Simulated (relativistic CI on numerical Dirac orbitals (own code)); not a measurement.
Radial Dirac CI calculation of Bh XII.

Command:

```sh
python run_levels.py task.json out
```

Input:

```
atom Bh  Z=107  charge=11  electrons=96
nucleus A=270  rms_radius_fm=7.7653
hamiltonian dirac-coulomb  breit=on  qed=on  c_scale=1
orbitals kli  potential=per-configuration
slater_scale 1
correlation none
mixing on
grid step=0.0125 r_max=21.6
scf mixing=0.4 start=thomas-fermi max_iterations=150 tolerance=2e-08 node_fill=0.01
configurations
  [Rn] 5f10
  [Xe] 4f14 5d10 5f12 6s2 6p4
  [Xe] 4f14 5d10 5f12 6s 6p5
end
```

Output:

```
SCF 1: [Rn] 5f10
 iter      energy (Ha)   residual   last orbital (Ha)
    1    -41645.162095   2.65e+00     -6.22275
    2    -41697.908228   6.50e-01     -7.52372
    3    -41700.543563   3.22e-01     -7.72616
    4    -41700.955742   1.55e-01     -7.70675
    5    -41701.064564   1.50e-02     -7.64999
    6    -41701.067663   1.23e-03     -7.61513
    7    -41701.067819   2.42e-04     -7.61690
    8    -41701.067881   1.07e-04     -7.61657
    9    -41701.067874   7.51e-06     -7.61645
   10    -41701.067874   9.79e-07     -7.61646
   11    -41701.067874   3.36e-08     -7.61646
   12    -41701.067874   2.44e-09     -7.61646
SCF 2: [Xe] 4f14 5d10 5f12 6s2 6p4
 iter      energy (Ha)   residual   last orbital (Ha)
    1    -41643.183951   2.64e+00     -6.22275
    2    -41698.549239   6.76e-01     -7.50571
    3    -41700.845050   3.41e-01     -7.61029
    4    -41701.299792   1.56e-01     -7.56363
    5    -41701.408899   1.64e-02     -7.49254
    6    -41701.412997   5.33e-04     -7.45599
    7    -41701.413086   2.81e-04     -7.45590
    8    -41701.413151   1.71e-05     -7.45569
    9    -41701.413150   3.07e-06     -7.45572
   10    -41701.413150   4.07e-07     -7.45572
   11    -41701.413150   4.06e-08     -7.45572
   12    -41701.413150   6.00e-09     -7.45572
SCF 3: [Xe] 4f14 5d10 5f12 6s 6p5
 iter      energy (Ha)   residual   last orbital (Ha)
    1    -41640.468686   2.66e+00     -6.22275
    2    -41696.259510   6.74e-01     -7.52641
    3    -41698.564564   3.43e-01     -7.63952
    4    -41698.970027   1.90e-01     -7.58547
    5    -41699.135383   1.60e-02     -7.48509
    6    -41699.139704   5.03e-04     -7.44527
    7    -41699.139792   3.01e-04     -7.44525
    8    -41699.139865   4.33e-05     -7.44514
    9    -41699.139866   8.90e-06     -7.44522
   10    -41699.139865   6.32e-07     -7.44522
   11    -41699.139865   6.95e-08     -7.44522
   12    -41699.139865   7.07e-09     -7.44522
orbital energies (Ha): 5p3/2 -20.3916  5d3/2 -15.2906  5d5/2 -14.4469  5f5/2 -8.4736  5f7/2 -8.2996  6s -10.2359  6p1/2 -8.9771  6p3/2 -7.6165
configuration averages (Ha): Dirac-Coulomb, Breit, QED
  5f10 6s2 6p6                -41701.067874   66.327970   47.305361
  5f12 6s2 6p4                -41701.413150   66.292636   47.296625
  5f12 6s 6p5                 -41699.139865   66.291491   47.284905
levels: no., configuration, term, J, E (cm-1), weight
   1 5f12 6s2 6p4           5I   8                0.0  0.69
   2 5f12 6s2 6p4           3I   7             4406.0  0.49
   3 5f12 6s2 6p4           3H   6             5081.7  0.47
   4 5f12 6s2 6p4           3G   4             9035.1  0.32
   5 5f12 6s2 6p4           3H   6            10065.9  0.42
   6 5f12 6s2 6p4           3G   5            14050.6  0.47
   7 5f12 6s2 6p4           3F   3            15369.8  0.29
   8 5f12 6s2 6p4           3F   4            17224.1  0.44
   9 5f12 6s2 6p4           3G   5            19135.4  0.43
  10 5f12 6s2 6p4           3F   2            20746.2  0.27
  11 5f12 6s2 6p4           3F   4            27579.4  0.37
  12 5f12 6s2 6p4           3D   2            28029.3  0.30
  13 5f12 6s2 6p4           3P   0            31257.9  0.53
  14 5f12 6s2 6p4           3D   3            33690.0  0.32
lowest total energy -41588.967610 Ha
end: converged
```

Against the reference input this run has: nuclear radius 7.7653 fm, node fill of the KLI weights 0.01, start potential thomas-fermi. The reference run ends at -41622.801479 Ha with Breit and QED terms. With a changed speed of light or nuclear radius the levels are not those of the real ion, and the QED model is not rescaled.
